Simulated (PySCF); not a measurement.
A mixed set of molecules. Theory: TDDFT CAM-B3LYP/def2-SVPD, vertical, gas phase, core orbitals frozen in the response in PySCF 2.14.0, density-fitted response routines. Geometries: GFN2-xTB; one conformer of each isolated species. Triplets are in the Tamm–Dancoff approximation. 'Strongest' means the level of largest summed f among the lowest 8 singlets; it needn't be the same kind of state in each.

Task: Rank by computed lowest singlet excitation energy, lowest first.
A. `[SiH3]/C=C\[SiH3]`
B. `FC1(F)[C@@H]2CC(=S)[C@H]1C2`
C. `O=Cc1cpccc1F`
D. `FC(F)C1=CC(=S)CC1`
E. `C1(C)=C[SiH2]C=C[Si@@H]1Cl`
F. `C1[SiH2]C[SiH2]1`
G. `[SiH3][C@@H]1C[SiH2]1`

Result: D (2.27 eV), B (2.58 eV), C (3.71 eV), E (5.64 eV), A (5.86 eV), G (6.25 eV), F (6.54 eV).

```csv
SMILES,S1 (eV),HOMO (eV),first f ≥ 0.01 (nm),gap (eV),f (S1),strongest (eV),S1 mainly
FC(F)C1=CC(=S)CC1,2.27,-7.87,267,6.11,0.000,4.64,H→L (97%)
FC1(F)[C@@H]2CC(=S)[C@H]1C2,2.58,-7.93,218,6.83,0.000,5.69,H→L (99%)
O=Cc1cpccc1F,3.71,-8.70,290,7.20,0.000,5.77,H-1→L (76%)
CC1=C[SiH2]C=C[Si@@H]1Cl,5.64,-9.08,200,9.10,0.002,6.84,H-1→L (78%)
[SiH3]/C=C\[SiH3],5.86,-9.25,189,9.40,0.003,6.57,H-1→L (96%)
[SiH3][C@@H]1C[SiH2]1,6.25,-8.18,198,9.13,0.105,6.33,H→L (50%)
C1[SiH2]C[SiH2]1,6.54,-9.18,163,9.91,0.000,7.60,H→L (95%)
```

H and L stand for HOMO and LUMO.

Mean S1 by what the SMILES shows (count): single bonds only 6.40 eV (2); a double or triple bond but no aromatic ring 4.09 eV (4).

- `FC(F)C1=CC(=S)CC1`: Löwdin shares by element: HOMO sulfur 76%, carbon 17% or more; LUMO carbon 53% or more, sulfur 31% (atoms not listed hold the other 16%).
- `FC1(F)[C@@H]2CC(=S)[C@H]1C2`: S1 has the pattern of n→π* at C=S.
- `O=Cc1cpccc1F`: Löwdin shares by element: HOMO carbon 43% or more, phosphorus 29% (atoms not listed hold the other 27%); LUMO carbon 45% or more, oxygen 16% (atoms not listed hold the other 39%).
- `CC1=C[SiH2]C=C[Si@@H]1Cl`: Löwdin shares by element: HOMO carbon 73% or more, silicon 7% or more (atoms not listed hold the other 20%); LUMO carbon 49% or more, silicon 11% or more (atoms not listed hold the other 40%).
- `[SiH3]/C=C\[SiH3]`: Löwdin shares by element: HOMO carbon 68%, silicon 13% (atoms not listed hold the other 18%); LUMO carbon 59%, silicon 22% (atoms not listed hold the other 19%).
- `[SiH3][C@@H]1C[SiH2]1`: Löwdin shares by element: HOMO carbon 50%, silicon 34% (atoms not listed hold the other 15%); LUMO silicon 35% or more, hydrogen 22% or more, carbon 12% or more (atoms not listed hold the other 31%).
- `C1[SiH2]C[SiH2]1`: Löwdin shares by element: HOMO carbon 39%, silicon 34% (atoms not listed hold the other 26%); LUMO silicon 35%, carbon 25% (atoms not listed hold the other 40%).

Cost: 7 timed runs behind this (TDDFT CAM-B3LYP/def2-SVPD; inputs of 12 to 17 atoms) took 15 s to 2.3 min of wall time each (median 71 s), on one thread of various AMD EPYC, Arm Neoverse and Intel Xeon processors (where recorded). Some hosts were shared with other jobs, which can slow a run.
